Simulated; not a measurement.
Reactions of CH$_{9}$NOSi$_{2}$, SMILES `OC([SiH3])N[SiH3]`.

Isolated molecules relaxed with PBE0-D4/def2-TZVP; ΔE leaves out vibrations. CCSD(T)/CBS adds triple-zeta CCSD(T) − MP2 to the extrapolated MP2 energy (def2 sets, frozen cores). This one scheme is used for every species. DFT in def2-TZVPP. For As, Ge, Se outer-core shells are correlated without core-valence functions, which leaves a few kJ/mol of doubt a bond. Scalar relativity is left out up to krypton. One conformer a species, not always the lowest.

| reaction | r2SCAN-D4 (kJ/mol) | PBE0-D4 (kJ/mol) | CCSD(T)/CBS(def2) (kJ/mol) |
| --- | --- | --- | --- |
| `OC([SiH3])N[SiH3]` + `O[SiH2][SiH2]O` → `O[SiH2][SiH](O)[SiH3]` + `OCN[SiH3]` | -29 | -34 | -24 |
| `OC([SiH3])N[SiH3]` + GeH₄ → `O[CH]([SiH3])[GeH3]` + `N[SiH3]` | -20 | -19 | -27 |
| `OC([SiH3])N[SiH3]` + NH₃ → `NC(O)N[SiH3]` + SiH₄ | 9 | 11 | 13 |
| `OC([SiH3])N[SiH3]` + `O[Si](F)(Cl)O[SiH3]` → `F[Si](Cl)(O[SiH3])O[SiH3]` + `OCN[SiH3]` | -127 | -122 | -130 |
| `OC([SiH3])N[SiH3]` + `NN` → `NN[SiH3]` + `OCN[SiH3]` | -64 | -60 | -62 |
| `OC([SiH3])N[SiH3]` + `C[SiH2][SiH](N)O` → `N[SiH](O)[SiH2][SiH3]` + `CC(O)N[SiH3]` | -16 | -19 | -13 |
| `OC([SiH3])N[SiH3]` + `CB(N)O` → `CB(N)O[SiH3]` + `OCN[SiH3]` | -111 | -105 | -113 |
| `OC([SiH3])N[SiH3]` + `[SiH3]S[SiH2]S` → `[SiH3]S[SiH2]S[SiH3]` + `OCN[SiH3]` | -94 | -96 | -94 |
| `OC([SiH3])N[SiH3]` + `[AsH3]` → `OC([SiH3])[AsH2]` + `N[SiH3]` | -15 | -14 | -20 |
| `OC([SiH3])N[SiH3]` + `C[SiH]1C[Se]1` → `[SiH3][SiH]1C[Se]1` + `CC(O)N[SiH3]` | -4 | -8 | -3 |

Largest T1 diagnostic: 0.013, for `O[SiH2][SiH](O)[SiH3]`.

Wall-clock times of runs on species here (4 to 14 atoms): PBE0-D4/def2-TZVPP single point (25 runs), 0.35 to 11 s each on 2 to 4 threads, plus one NVIDIA H100 GPU for 4 of the runs; CCSD(T)/def2-TZVPP single point (25 runs), 0.95 s to 16 min each on 2 to 4 threads, plus one NVIDIA H100 GPU for 5 of the runs. They ran on various AMD EPYC, Arm Neoverse and Intel Xeon processors (where recorded). Some hosts and some GPUs were shared with other jobs. The program was a development build.
